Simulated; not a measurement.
CH5FOSSi can be A, `OC(F)([SiH3])S`, or B, `CS[SiH](O)F`.

Program: an electronic-structure code. Geometries: PBE0-D4/def2-TZVP. ΔE: electronic, gas phase. CCSD(T)/CBS adds triple-zeta CCSD(T) − MP2 to the extrapolated MP2 energy (def2 sets, frozen cores). DFT in def2-TZVPP. B3LYP here is the variant with VWN-RPA as its local correlation; programs differ in this. One conformer a species, not always the lowest.

A:

Z-matrix (Å, degrees):
```
C
F 1 1.389
Si 1 1.916 2 109.3
O 1 1.366 2 110.0 3 -120.7
S 1 1.835 2 107.6 3 121.0
H 3 1.483 1 106.8 2 60.2
H 3 1.481 1 108.2 2 179.6
H 3 1.484 1 109.5 2 -59.4
H 4 0.967 1 109.1 2 -66.0
H 5 1.342 1 95.5 2 -43.2
```

B:

Z-matrix (Å, degrees):
```
C
S 1 1.820
H 1 1.088 2 110.8
H 1 1.089 2 106.4 3 -118.8
H 1 1.090 2 111.1 3 122.9
Si 2 2.111 1 99.7 3 -59.5
F 6 1.598 2 107.9 1 45.4
O 6 1.625 2 109.0 1 167.0
H 6 1.473 2 115.0 1 -72.7
H 8 0.959 6 118.4 2 -46.2
```

Task: Which isomer does CCSD(T)/CBS put lower? Give the gap. (An estimate is asked.)

Result: The calculation gave: B, by 464.3 kJ/mol.

Task: Give E(B) − E(A) in kJ/mol with PBE0-D4, r2SCAN-D4, HF/def2-TZVPP, ωB97M-V, B2PLYP, B3LYP, B3LYP-D4. (An estimate is asked.)

Result: The calculation gave: PBE0-D4 -443.4, r2SCAN-D4 -451.3, HF/def2-TZVPP -474.9, ωB97M-V -450.3, B2PLYP -459.8, B3LYP -448.7, B3LYP-D4 -447.7. None reverses the order clearly.

Largest T1 diagnostic: 0.013.

From PBE to PBE0 (25 % exact exchange), in def2-TZVPP and without D4, E(B) − E(A) moves by −17.8 kJ/mol.

Wall-clock times of runs on species here (10 atoms): PBE0-D4/def2-TZVPP single point (2 runs), 2.5 to 2.9 s each; r2SCAN-D4/def2-TZVPP single point (2 runs), 3.8 to 4.5 s each; wB97M-V/def2-TZVPP single point (2 runs), 9.5 to 11 s each; CCSD(T)/def2-TZVPP single point (2 runs), 2 to 2.3 min each. They ran on 4 threads of Arm Neoverse V1 or Arm Neoverse V2. The hosts were shared, so the times are rough. The program was a development build.
